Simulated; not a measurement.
Polarisability of neutral californium, [Rn] 5f10 7s2, at imaginary frequency. All-electron calculation, scalar-relativistic Kohn-Sham, LB94 model potential, spin-polarised, spherical densities, finite nucleus; open shells are filled with parallel spins first (spin-orbit coupling, left out, can overturn this in heavy ions); Fermi nuclear charge, rms radius 5.84 fm (estimated from 0.836 A^(1/3) + 0.57 fm). Program: a radial shooting solver on a logarithmic mesh with Libxc functionals. Response by self-consistent Sternheimer equations with the Hartree and adiabatic LDA kernel, the relativistic mass of each level held fixed and spin-orbit coupling left out.

w (hartree)  alpha1(iw) (bohr^3)
0.00266                    87.41
0.0143                     86.83
0.0360                     83.73
0.0697                     75.22
0.118                      60.42
0.186                      43.17
0.280                      28.53
0.413                      18.41
0.605                      12.00
0.892                      7.885
1.35                       5.031
2.12                       2.941
3.59                       1.468
6.94                      0.5530
17.5                      0.1219

Static values: alpha1 = 87.44 bohr^3 (12.96 angstrom^3; uncoupled 157.1). C6 = 1130, triple-dipole C9 = 68650 atomic units. One-pole (London) frequency 4 C6 / (3 alpha1^2) = 0.197 hartree, against 0.265 for minus the highest occupied eigenvalue. Recommended static value: 122 bohr^3 (Schwerdtfeger and Nagle, 2023 table).

The run behind this took 3.5 s of wall time on one thread (processor not recorded).
